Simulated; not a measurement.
Species: Mc. Configuration: [Rn] 5f14 6d10 7s2 7p3 (a chosen configuration; the ground configuration is not known).

All-electron calculation, non-relativistic Kohn-Sham, exchange-only LDA, spin-polarised, spherical densities, point nucleus; open shells are filled with parallel spins first (spin-orbit coupling, left out, can overturn this in heavy ions); relativity is left out, which matters for an element this heavy. Program: a radial shooting solver on a logarithmic mesh with Libxc functionals.

Energy parts (hartree):
part                    energy
total              -43563.9424
kinetic             43563.9424
electron-nucleus  -103198.9650
Hartree             16671.1570
exchange             -600.0768

Orbitals (lengths in bohr, moments of r in powers of bohr):
orbital  occ.  eigenvalue (hartree)      <r^2>
1s up       1             -5864.828  0.0002304
1s down     1             -5864.827  0.0002304
2s up       1             -1064.987   0.003480
2s down     1             -1064.987   0.003480
2p up       3             -1038.013   0.002540
2p down     3             -1038.013   0.002540
3s up       1             -289.8828    0.02028
3s down     1             -289.8824    0.02028
3p up       3             -275.9820    0.01831
3p down     3             -275.9816    0.01831
3d up       5             -249.9021    0.01358
3d down     5             -249.9017    0.01358
4s up       1             -83.32330    0.08463
4s down     1             -83.32272    0.08463
4p up       3             -76.40742    0.08312
4p down     3             -76.40680    0.08312
4d up       5             -63.36370    0.07843
4d down     5             -63.36311    0.07843
4f up       7             -44.93979    0.06600
4f down     7             -44.93925    0.06600
5s up       1             -21.16566     0.3155
5s down     1             -21.16455     0.3155
5p up       3             -18.08820     0.3299
5p down     3             -18.08701     0.3299
5d up       5             -12.45856     0.3648
5d down     5             -12.45724     0.3648
5f up       7              -5.15252     0.4588
5f down     7              -5.15087     0.4587
6s up       1              -3.80669      1.312
6s down     1              -3.80326      1.310
6p up       3              -2.73002      1.516
6p down     3              -2.72566      1.511
6d up       5              -0.99210      2.328
6d down     5              -0.98029      2.279
7s up       1              -0.36698      8.499
7s down     1              -0.29689      8.223
7p up       3              -0.16341      13.23
7p down     0              -0.08585      14.17

The highest occupied level is 7p up at -4.447 eV. The spin density at the nucleus is -3.182 e/bohr^3 (1s -0.061, 2s 0.008, 3s 0.012, 4s -0.004, 5s -0.025, 6s -0.164, 7s -2.949). Virial ratio -V/T = 2.00000. Summed over all electrons, <r^2> = 106.5 bohr^2, which gives a Langevin (diamagnetic) susceptibility term of -84.4 x 10^-6 cm^3/mol.

The calculation behind this needed 0.34 s (wall time) on one thread of Intel Xeon Platinum 8375C. The host was shared, so the time is rough.
